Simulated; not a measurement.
A set of 12 reactions (group exchange), with CCSD(T)/CBS values in kJ/mol:

```tsv
reaction	ΔE
`[BH2][SnH2][NH2]` + `[SiH3][SiH3]` → `[BH2][SnH2][SiH2][SiH3]` + NH₃	-52.8
`CC1([SiH3])C[SiH2]1` + `[CH2]1[SiH2][SbH]1` → `[SiH3][SiH]1[CH2][SbH]1` + `CC1C[SiH2]1`	-6.0
`[BH2][SnH2][NH2]` + CH₄ → `[BH2][SnH2][CH3]` + NH₃	12.8
`CCO[Si](O)(O)O` + `C[SiH2]O` → `C[SiH](O)[Si](O)(O)O` + `CCO`	138.8
`[NH2][Nb](=[O])([Cl])[Cl]` + `C=CCO` → `[O]=[Nb]([OH])([Cl])[Cl]` + `C=CCN`	-37.5
`[CH3][Ge]([OH])([OH])[OH]` + SiH₄ → `[CH3][Ge]([OH])([OH])[SiH3]` + H₂O	41.5
`CC(S)BO` + `C=COCO` → `OBOCO` + `C=CC(C)S`	-160.7
`[F][Zn][CH]1CO1` + `CC(C)S` → `C[CH](S)[Zn][F]` + `CC1CO1`	-9.1
`N[SiH](F)[SiH2]O` + `CC(=S)CCl` → `N[SiH](F)CCl` + `CC(=S)[SiH2]O`	-48.7
`OC(F)(Br)[TeH]` + `[NH2][Al]([F])[Cl]` → `[NH2][Al]([F])[TeH]` + `OC(F)(Cl)Br`	63.1
`[SiH3]C[SiH]1[AlH][SiH2]1` + `CF` → `FC[SiH]1[AlH][SiH2]1` + `C[SiH3]`	27.6
`N[SiH2]O[SiH](N)O` + `[SiH3]Cl` → `N[SiH2][SiH2]Cl` + `N[SiH](O)O`	134.9
```

Gas-phase electronic energies from the program, PBE0-D4/def2-TZVP geometries. CCSD(T)/CBS is the MP2 limit (def2-TZVPP, def2-QZVPP) plus CCSD(T) − MP2 in def2-TZVPP, frozen cores. This one scheme is used for every species. Functionals use def2-TZVPP. B3LYP here is the variant with VWN-RPA as its local correlation; programs differ in this. Elements past krypton have def2 core potentials. For Br, Ge, Nb, Sb, Sn, Te outer-core shells are correlated without core-valence functions, which leaves a few kJ/mol of doubt a bond. Scalar relativity is left out up to krypton. Each species was taken in one conformer, which may not be the lowest.

Task: Give the mean, mean absolute and largest difference (level minus CCSD(T)/CBS, kJ/mol) for: PBE-D4, PBE0-D4, B3LYP-D4, ωB97X-V, ωB97M-V, PBE, r2SCAN, B3LYP, HF/def2-TZVPP, MP2/def2-TZVPP, CCSD/def2-TZVPP, CCSD(T)/def2-TZVPP, HF/def2-QZVPP, CCSD/CBS(def2). (Estimate.)

Result: Computed: 
```
             level  mean  mean absolute  largest
            PBE-D4  -6.3           11.6    -31.2
           PBE0-D4  -4.8            8.1    -18.3
          B3LYP-D4   0.2            2.7      5.9
           ωB97X-V   0.7            4.5      7.1
           ωB97M-V   0.9            3.6      5.5
               PBE  -6.6           12.1    -30.6
            r2SCAN  -1.0            4.5     11.5
             B3LYP  -0.3            5.3    -12.6
     HF/def2-TZVPP   6.3           10.8     28.6
    MP2/def2-TZVPP   2.6            3.9      8.6
   CCSD/def2-TZVPP   1.9            2.9      8.6
CCSD(T)/def2-TZVPP   1.6            2.0      6.4
     HF/def2-QZVPP   6.7           11.3     29.9
    CCSD/CBS(def2)   0.4            1.3      4.0
```

The largest T1 diagnostic in the set is 0.021, for `[O]=[Nb]([OH])([Cl])[Cl]` (customary mark 0.02).

CCSD(T)/CBS is a level of theory with its own doubt, and the functionals carry their triple-zeta basis error, so these figures describe this set and don't rank the functionals.

Wall-clock times of runs on species here (3 to 15 atoms): PBE-D4/def2-TZVPP single point (46 runs), 0.25 to 7.5 s each on 2 to 4 threads, plus one NVIDIA H100 GPU for 4 of the runs; B3LYP-D4/def2-TZVPP single point (46 runs), 0.25 to 13 s each on 2 to 4 threads, plus one NVIDIA H100 GPU for 4 of the runs; B97M-V/def2-TZVPP single point (34 runs), 0.55 to 27 s each on 2 to 4 threads; CCSD(T)/def2-QZVPP single point (8 runs), 1.4 to 24 s each on 2 threads, plus one NVIDIA H100 GPU for 2 of the runs; PBE0-D4/def2-TZVP relaxation (46 runs), 0.8 s to 2.4 min each on 2 to 4 threads, plus one NVIDIA H100 GPU for 5 of the runs; PBE0-D4/def2-TZVP vibrational analysis (34 runs), 0.8 s to 7.6 min each on 2 to 4 threads. They ran on various AMD EPYC, Arm Neoverse and Intel Xeon processors (where recorded). Some hosts and some GPUs were shared, and the program was a development build.
